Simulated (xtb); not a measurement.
xtb input:

```bash
xtb mol.xyz --gfnff --opt tight --chrg 0 --uhf 1
```
mol.xyz:
```
2

Si    -0.00000000    -0.00000000    -1.95292654
I      0.00000000     0.00000000     0.51586739
```

**Question.** Predict the final energy.

**Answer.** -0.07156 Eh (GFN-FF).
